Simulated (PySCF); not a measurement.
A species of formula C6H4BrNO2 has this rotational fingerprint, computed with PBE0-D3(BJ)/def2-SVP geometry optimisation, gas phase in PySCF 2.14.0:

| Property | Result |
| --- | --- |
| Rotational constants | A = 3989, B = 378.4, C = 345.6 MHz |
| Dipole components | \|μa\| = 3.13 D, \|μb\| = 0.00 D, \|μc\| = 0.00 D |
| Inertial defect | 0.00 u·Å² |
| κ | -0.98 |

**Question.** Which structure is it? (One computed conformer of each.)
A. `O=[N+]([O-])c1cccc(Br)c1`
B. `O=[N+]([O-])c1ccccc1Br`
C. `c1c([N+]([O-])=O)ccc(c1)Br`

**Answer.** C. It is O=[N+]([O-])c1ccc(Br)cc1, a near-prolate asymmetric top, point group C2v. The candidates at the same level (rigid rotor, commonest isotopes):

| SMILES | A (MHz) | B (MHz) | C (MHz) | μa (D) | μb (D) | μc (D) | Δ (u·Å²) | point group | rotor |
| --- | --- | --- | --- | --- | --- | --- | --- | --- | --- |
| O=[N+]([O-])c1cccc(Br)c1 | 2130 | 484.5 | 394.7 | 2.25 | 3.03 | 0.00 | 0.00 | Cs | asymmetric top |
| O=[N+]([O-])c1ccc(Br)cc1 | 3989 | 378.4 | 345.6 | 3.13 | 0.00 | 0.00 | 0.00 | C2v | near-prolate asymmetric top |
| O=[N+]([O-])c1ccccc1Br | 1264 | 912.0 | 544.9 | 1.85 | 4.17 | 0.04 | -26.63 | C1 | asymmetric top |

`O=[N+]([O-])c1ccccc1Br` has B 141 % too high; `O=[N+]([O-])c1cccc(Br)c1` has A 47 % too low. In the right answer the symmetry axis of this C2v structure is a, so μb and μc vanish by symmetry. No structure here is proved a minimum.

Conformer computed: `[O:1]=[N+:2]([O-:3])[c:4]1[cH:5][cH:6][c:7]([Br:8])[cH:9][cH:10]1`: O1–N2–C4–C5 0°.

Run times: 3 timed runs behind this (PBE0-D3(BJ)/def2-SVP geometry optimisation; inputs of 14 atoms) took 3.1 to 5.1 min of wall time each, on one thread of Arm Neoverse V1 or Arm Neoverse V2. The hosts were shared, so the times are rough.
